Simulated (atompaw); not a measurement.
Pseudopotential generation for Er (Z = 68): PAW (atompaw), PBE, non-relativistic.

atompaw 4.2.0.5 was run on this input:

```
Er 68
GGA-PBE loggrid 2001 logderivrange -6 5 276
6 6 5 4 0 0
6 0 0
6 1 0
5 2 0
4 3 12
0 0 0
c
c
c
c
v
v
c
c
c
v
v
c
c
v
v
3
2.35 2.15 2.30 1.50
n
n
y
2.45
n
y
-1.25
n
custom rrkj gramschmidtortho besselshape
4 0 vpsmatchnc
1.70
2.35
2.35
2.25
2.35
2.35
1.25
1.25
PWSCFOUT
UPFDX 0.0125d0 UPFXMIN -7.d0 UPFZMESH 68.d0
END
```

Command:

```bash
atompaw < Er.input > Er.log
```

The program printed (summary file):

```
Completed calculations for Er (AE)

 Exchange-correlation type: GGA, Perdew-Burke-Ernzerhof

 Radial integration grid is logarithmic
 r0 =   9.9947729E-05 h =   6.7964456E-03   n =      2001 rmax =   8.0000000E+01

 Non-relativistic calculation

 AEatom converged in  48 iterations
   nz     =  68.00
   delta  =       8.954037990753E-17

 All Electron Orbital energies:
  n  l      occupancy      energy
  1  0      2.0000000E+00 -3.9278342E+03
  2  0      2.0000000E+00 -6.3404593E+02
  3  0      2.0000000E+00 -1.4173582E+02
  4  0      2.0000000E+00 -2.7930159E+01
  5  0      2.0000000E+00 -4.2332442E+00
  6  0      0.0000000E+00 -1.0059643E+00
  2  1      6.0000000E+00 -6.0522370E+02
  3  1      6.0000000E+00 -1.2868646E+02
  4  1      6.0000000E+00 -2.2691634E+01
  5  1      6.0000000E+00 -2.8635310E+00
  6  1      0.0000000E+00 -7.3271211E-01
  3  2      1.0000000E+01 -1.0437513E+02
  4  2      1.0000000E+01 -1.3273295E+01
  5  2      0.0000000E+00 -1.0200834E+00
  4  3      1.2000000E+01 -1.5482426E+00

 Total energy
   Total                    :   -25002.20097264849392

 ---
 Completed calculations for Er (SC)

 Exchange-correlation type: GGA, Perdew-Burke-Ernzerhof

 Radial integration grid is logarithmic
 r0 =   9.9947729E-05 h =   6.7964456E-03   n =      2001 rmax =   8.0000000E+01

 Non-relativistic calculation

 SCatom converged in   2 iterations
   nz     =  68.00
   delta  =       5.723134446886E-18

 Valence Electron Orbital energies:
  n  l      occupancy      energy
   5  0      2.0000000E+00 -4.2332442E+00
   6  0      0.0000000E+00 -1.0059643E+00
   5  1      6.0000000E+00 -2.8635310E+00
   6  1      0.0000000E+00 -7.3271211E-01
   5  2      0.0000000E+00 -1.0200834E+00
   4  3      1.2000000E+01 -1.5482426E+00

 Total energy
   Total                    :   -25002.20097265229560
   Valence                  :     -862.71418956699517

 PAW parameters:
       lmax =            3
         rc =    2.3505048179496919
        irc =         1482
   rc_shape =    2.1517304978353970
    rc_vloc =    2.3030628447699391
    rc_core =    1.5008635529171233
   Vloc: VPS match (norm-conservation) with l= 4;e=   0.0000E+00
   Projector type: RRKJ pseudization + Gram-Schmidt ortho.
   Bessel compensation charge shape zeroed at   2.1517E+00

 Number of basis functions     8
 No.   n  nodes  l      Energy         Cp coeff         Occ
  1    5    4    0   -0.4233244E+01  0.1000000E+01  0.2000000E+01
  2    6    5    0   -0.1005964E+01 -0.2606986E-01  0.0000000E+00
  3    5    3    1   -0.2863531E+01  0.1000000E+01  0.6000000E+01
  4    6    4    1   -0.7327121E+00 -0.2701958E+00  0.0000000E+00
  5    5    2    2   -0.1020083E+01  0.1000000E+01  0.0000000E+00
  6  999    3    2    0.2450000E+01 -0.7631860E+00  0.0000000E+00
  7    4    0    3   -0.1548243E+01  0.1000000E+01  0.1200000E+02
  8  999    1    3   -0.1250000E+01 -0.3323684E-03  0.0000000E+00

 Eigenvalues of overlap operator (in the basis of projectors):
    1        9.88311566E-02
    2        1.15364128E-01
    3        2.43263862E-01
    4        5.25123797E-01
    5        1.14973352E+00
    6        3.65538202E+00
    7        4.10442075E+00
    8        4.32774311E+01

 Orbital leakage outside PAW augmentation regions
   orb  is_core?  %out_of_sphere
   1 0    T           0.00
   2 0    T          -0.00
   3 0    T           0.00
   4 0    T           0.00
   5 0    F           3.11
   6 0    F          87.83
   2 1    T           0.00
   3 1    T           0.00
   4 1    T           0.00
   5 1    F           8.12
   6 1    F          93.09
   3 2    T           0.00
   4 2    T           0.00
   5 2    F          44.88
   4 3    F           1.05

 Summary of PAW energies
   Total valence energy     :   -862.71645504074252
   Smooth energy            :     71.74061332377518
   One center               :   -934.45706836451768
   Smooth kinetic           :    100.07036679444091
   Vloc energy              :    -26.46907399362660
   Smooth exch-corr         :    -19.69699781338200
   One-center xc            :   -511.34985828988357
```

The run took about 1.1 s on one core of a shared server CPU.
